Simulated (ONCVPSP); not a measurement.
H: ONCV pseudisation with PBE, scalar-relativistic reference atom.

The input file (ONCVPSP 4.0.1):

```
# ATOM AND REFERENCE CONFIGURATION
# atsym  z   nc   nv     iexc    psfile
  H 1.00    0    1        4      upf
#
#   n    l    f
    1    0    1.00
#
# PSEUDOPOTENTIAL AND OPTIMIZATION
# lmax
    1
#
#   l,   rc,      ep,       ncon, nbas, qcut
    0    1.05    0.00    4    8    5.00
    1    1.10    0.13    3    7    7.80
#
# LOCAL POTENTIAL
# lloc, lpopt,  rc(5),   dvloc0
    4    5    0.85   -1.00
#
# VANDERBILT-KLEINMAN-BYLANDER PROJECTORs
# l, nproj, debl
    0    2    0.60
    1    1    0.50
#
# MODEL CORE CHARGE
# icmod, fcfact, rcfact
    0    0.00    0.00
#
# LOG DERIVATIVE ANALYSIS
# epsh1, epsh2, depsh
   -2.00    5.00    0.02
#
# OUTPUT GRID
# rlmax, drl
    6.00    0.01
#
# TEST CONFIGURATIONS
# ncnf
    1
# nvcnf
#   n    l    f
    1
    1    0    0.50
#
```

Command:

```bash
oncvpsp.x < H.dat > H.out
```

Output (shortened: citation, most of the input echo, consistency checks and plot data are left out):

```
ONCVPSP  (Optimized Norm-Conservinng Vanderbilt PSeudopotential)
scalar-relativistic version 4.0.1

#   n    l    f        energy (Ha)
    1    0    1.00    -2.3860194E-01

Reference configufation results
  iterations    22
  all-electron total energy (Ha)   -4.58934602D-01

Begin loop to  construct optimized pseudo wave functions
and semi-local pseudopoentials for all angular momenta

   Wellstate for l =  0  n =  2
     eigenvalue =   0.3614
     asymptotic potential =   0.8614
     half-point radius =  4.8725

Calculating optimized projector #   1

 for l=   0

    Fraction of norm inside rc  0.319581
    Optimizing pswf for qcut=   5.02 a_B^-1,  ecut=  12.59 Ha
    Residual kinetic energy error=  2.08D-03 Ha

    Energy error per electron        Cutoff
         Ha          eV             Ha
         0.01000     0.27211        7.63
         0.00100     0.02721       15.81
         0.00010     0.00272      128.05
         0.00001     0.00027      159.84

Calculating optimized projector #   2

 for l=   0

    Fraction of norm inside rc  0.128643
    Optimizing pswf for qcut=   5.02 a_B^-1,  ecut=  12.59 Ha
    Residual kinetic energy error=  1.28D-03 Ha

    Energy error per electron        Cutoff
         Ha          eV             Ha
         0.01000     0.27211        6.44
         0.00100     0.02721       13.24
         0.00010     0.00272       39.17
         0.00001     0.00027      193.50

   Wellstate for l =  1  n =  2
     eigenvalue =   0.1300
     asymptotic potential =   0.6300
     half-point radius =  7.8126

Calculating optimized projector #   1

 for l=   1

    Fraction of norm inside rc  0.008425
    Optimizing pswf for qcut=   7.78 a_B^-1,  ecut=  30.27 Ha
    Residual kinetic energy error=  4.74D-08 Ha

    Energy error per electron        Cutoff
         Ha          eV             Ha
         0.01000     0.27211        0.82
         0.00100     0.02721        2.34
         0.00010     0.00272        6.12
         0.00001     0.00027       13.05

Construct Vanderbilt / Kleinmman-Bylander projectors

B matrix Hermiticity error, ll=   0
   1   2    7.4768E-06

  Orthonormal projector coefficients  2.5494E+01 -6.8755E+00

Pseudoatom total energy   -0.458359

Diagnostic tests using Vanderbilt-Kleinman-Bylander pseudopotentials
  1 or more projectors used as specified by nproj input data

   l    rcore       rmatch      e in        delta e   norm test  slope test

   0   1.0519859   1.0839265  -0.2386019  -0.0000022   1.0000082   1.0000512
   0   1.0519859   1.0839265   0.3613981   0.0000003   1.0000307   1.0000307

   1   1.1035545   1.1370608   0.1300000  -0.0000118   1.0000007   1.0000007

 Testing for bound ghosts
   n   l    E NL Schr. Eq   E Basis Diag.   E Cutoff

   1   0       -0.238604       -0.164654    235.52

 Testing for highly-localized positive-energy ghosts
       l    <radius>/rc     E Basis Diag.   E Cutoff

Test configuration 0

   n   l     f        eae           eps        diff
   1   0  1.0000   -0.23860194   -0.23860411   -2.17D-06

    Total energies and differences
      AE_ref= -4.58934602D-01  AE_tst= -4.58934602D-01  dif=  0.00D+00
      PS_ref= -4.58358575D-01  PS_tst= -4.58358575D-01  dif= -5.55D-17
      PSP excitation error=  5.55D-17

Test configuration 1

   n   l     f        eae           eps        diff
   1   0  0.5000   -0.46601318   -0.46560983    4.03D-04

    Total energies and differences
      AE_ref= -4.58934602D-01  AE_tst= -2.83946893D-01  dif=  1.75D-01
      PS_ref= -4.58358575D-01  PS_tst= -2.83446450D-01  dif=  1.75D-01
      PSP excitation error=  7.56D-05
```

The run took about 1.4 s on one core of a shared server CPU.
